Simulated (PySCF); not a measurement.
**Si2GeH6NCl**

The system: Si2GeH6NCl, a germylene (divalent Ge1, bonded to 1 Cl + 1 N); neutral, singlet. The structure, one conformer, was relaxed in the gas phase by PBE0-D3(BJ)/def2-SVP. No frequency run checks that it is a minimum.

SMILES: [SiH3][N]([SiH3])[Ge][Cl]

```xyz
11

Ge    0.992    2.312    0.252
Cl    3.088    1.672   -0.124
N     0.215    0.640    0.110
Si    1.102   -0.860   -0.237
Si   -1.535    0.536    0.321
H     0.059   -1.935   -0.265
H     1.769   -0.813   -1.567
H     2.084   -1.181    0.836
H    -2.018    1.919    0.625
H    -2.203    0.043   -0.920
H    -1.890   -0.372    1.452
```
Atoms count from 1 in this order.

Shieldings: GIAO PBE0/pcSseg-1. Shifts are against computed references at the same level: H TMS (σ 31.27 ppm), Si TMS (σ 352.0 ppm). Core levels by delta-SCF with SCAN, pcX-2 on the ionised atom and pcseg-1 elsewhere, spin-free X2C (2p3/2 is the spin-free 2p value less a third of a first-order spin-orbit splitting); from the vacuum level, for chosen atoms.

(1) Give the shieldings and core levels atom by atom.

(2) By CAM-B3LYP/def2-SVPD (TDDFT singlets, Tamm-Dancoff triplets, ionisation by delta-SCF), where does absorption start, and what does vertical ionisation take?

Answers

(1) 
```tsv
atoms	bonded to	σ (ppm)	δ (ppm)	core level (eV)
Ge1	1 Cl + 1 N	903.8	-	-
Cl2	1 Ge	540.7	-	2p3/2 205.05
N3	1 Ge + 2 Si	101.9	-	1s 404.03
Si4	1 N + 3 H	407.9	-55.9	2p3/2 107.16
Si5	1 N + 3 H	403.0	-51.0	2p3/2 107.34
H6 H7 H8	1 Si	26.32	4.95	-
H9 H10 H11	1 Si	26.37	4.90	-
```

Values are those of this one static structure, with the three H of a rotating XH3 group averaged; atoms that internal rotation interchanges would show their mean in an NMR spectrum.

(2) The lowest singlet lies at 4.33 eV (f 0.031), the strongest of the first 6 at 6.65 eV (f 0.150), the lowest triplet at 3.08 eV; vertical ionisation takes 9.86 eV.

Shieldings and excitations lack spin-orbit coupling, which matters at and next to atoms heavier than Zn.

Run times: 3 timed runs behind this (inputs of 11 atoms) needed 47 s to 3.1 min of wall time each, on one thread of Intel Xeon Platinum 8259CL. For example: PBE0/pcSseg-1 NMR shielding, 51 s; TDDFT CAM-B3LYP/def2-SVPD, 3.1 min. Each time covers all that its run computed. The hosts were shared with other jobs, which can slow a run.
